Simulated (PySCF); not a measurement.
Isomers of C9H16.

All values: CAM-B3LYP/def2-SVPD (PySCF) at PBE0-D3(BJ)/def2-SVP geometries, gas phase, one conformer each. Core orbitals are frozen in the response; Δα² is half the sum of the squared differences of the principal polarisabilities.

Question: Rank by vertical ionisation energy (ΔSCF), lowest first.
A. `[CH2:1]=[C:2]([CH3:3])[C:4](=[CH2:5])[C:6]([CH3:7])([CH3:8])[CH3:9]` with C1–C2–C4–C5 97°
B. `[CH2:1]1[CH2:2][CH2:3][CH:4]([CH:5]2[CH2:6][CH2:7]2)[CH2:8][CH2:9]1` with C3–C4–C5–C6 82°, C9–C1–C2–C3 -55°, C1–C2–C3–C4 55°, C2–C3–C4–C5 72°, C4–C5–C6–C7 109°
C. `[CH3:1][C@@H:2]1[CH2:3][CH2:4][C@H:5]2[CH2:6][CH2:7][CH2:8][C@@H:9]12` with C1–C2–C3–C4 -166°, C2–C3–C4–C5 40°, C3–C4–C5–C6 -140°, C4–C5–C6–C7 91°
D. `C1C[C@H]2CCC[C@@H](C1)C2`

Answer: A (8.95 eV), B (9.76 eV), D (9.91 eV), C (10.39 eV).

Question: Rank by HOMO–LUMO gap, highest first.
A. `[CH2:1]1[CH2:2][CH2:3][CH:4]([CH:5]2[CH2:6][CH2:7]2)[CH2:8][CH2:9]1` with C3–C4–C5–C6 82°, C9–C1–C2–C3 -55°, C1–C2–C3–C4 55°, C2–C3–C4–C5 72°, C4–C5–C6–C7 109°
B. `[CH3:1][C@@H:2]1[CH2:3][CH2:4][C@H:5]2[CH2:6][CH2:7][CH2:8][C@@H:9]12` with C1–C2–C3–C4 -166°, C2–C3–C4–C5 40°, C3–C4–C5–C6 -140°, C4–C5–C6–C7 91°
C. `[CH2:1]=[C:2]([CH3:3])[C:4](=[CH2:5])[C:6]([CH3:7])([CH3:8])[CH3:9]` with C1–C2–C4–C5 97°

Answer: B (11.23 eV), A (10.55 eV), C (9.55 eV).

All values together:

| SMILES | μ (D) | HOMO (eV) | LUMO (eV) | α (Å³) | Δα (Å³) | ΔSCF removal energy (eV) |
| --- | --- | --- | --- | --- | --- | --- |
| C=C(C)C(=C)C(C)(C)C | 0.47 | -8.33 | 1.21 | 16.06 | 1.81 | 8.95 |
| C1CCC(C2CC2)CC1 | 0.11 | -9.13 | 1.42 | 14.93 | 2.97 | 9.76 |
| C1C[C@H]2CCC[C@@H](C1)C2 | 0.09 | -9.25 | 1.29 | 14.53 | 1.41 | 9.91 |
| C[C@@H]1CC[C@H]2CCC[C@H]21 | 0.05 | -9.78 | 1.44 | 14.80 | 2.74 | 10.39 |

Conformers: `[CH2:1]=[C:2]([CH3:3])[C:4](=[CH2:5])[C:6]([CH3:7])([CH3:8])[CH3:9]` with C1–C2–C4–C5 97°; `[CH2:1]1[CH2:2][CH2:3][CH:4]([CH:5]2[CH2:6][CH2:7]2)[CH2:8][CH2:9]1` with C3–C4–C5–C6 82°, C9–C1–C2–C3 -55°, C1–C2–C3–C4 55°, C2–C3–C4–C5 72°, C4–C5–C6–C7 109°; `[CH3:1][C@@H:2]1[CH2:3][CH2:4][C@H:5]2[CH2:6][CH2:7][CH2:8][C@@H:9]12` with C1–C2–C3–C4 -166°, C2–C3–C4–C5 40°, C3–C4–C5–C6 -140°, C4–C5–C6–C7 91°.

Time and hardware: 4 timed runs behind this (TDDFT CAM-B3LYP/def2-SVPD; inputs of 25 atoms) took 4.9 to 14 min of wall time each, on one thread (processor not recorded).
